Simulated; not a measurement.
The same adduct formation along the group B, Al, Ga, In.

Computed with an electronic-structure code on PBE0-D4/def2-TZVP structures; ΔE is electronic, products minus reactants. CCSD(T)/CBS adds triple-zeta CCSD(T) − MP2 to the extrapolated MP2 energy (def2 sets, frozen cores). This one scheme is used for every species. Functionals use def2-TZVPP. def2 core potentials past Kr. For Ga, In outer-core shells are correlated without core-valence functions, which leaves a few kJ/mol of doubt a bond. Scalar relativity is left out up to krypton. Each species was taken in one conformer, which may not be the lowest.

| reaction | B2PLYP (eV) | MP2/CBS(def2) (eV) |
| --- | --- | --- |
| `CBC` + H₂O → `C[BH-](C)[OH2+]` | -0.23 | -0.32 |
| `[CH3][AlH][CH3]` + H₂O → `[CH3][AlH-]([CH3])[OH2+]` | -0.75 | -0.80 |
| `[CH3][GaH][CH3]` + H₂O → `[CH3][GaH-]([CH3])[OH2+]` | -0.50 | -0.53 |
| `[CH3][InH][CH3]` + H₂O → `[CH3][InH-]([CH3])[OH2+]` | -0.43 | -0.52 |

(1) Give the CCSD(T)/CBS values in the same order. (An estimate is asked.)

Largest T1 diagnostic: 0.012, for `[CH3][InH][CH3]`.

Answers

(1) Computed: -0.29, -0.80, -0.53, -0.51 eV.

Wall times of runs on species here: PBE0-D4/def2-TZVP vibrational analysis (9 runs), 0.8 s to 4.7 min each. They ran on 2 to 4 threads of AMD EPYC 7R13 or Arm Neoverse V2 (where recorded), plus one NVIDIA H100 GPU for one of the runs. Some shared hosts and GPUs; development build.
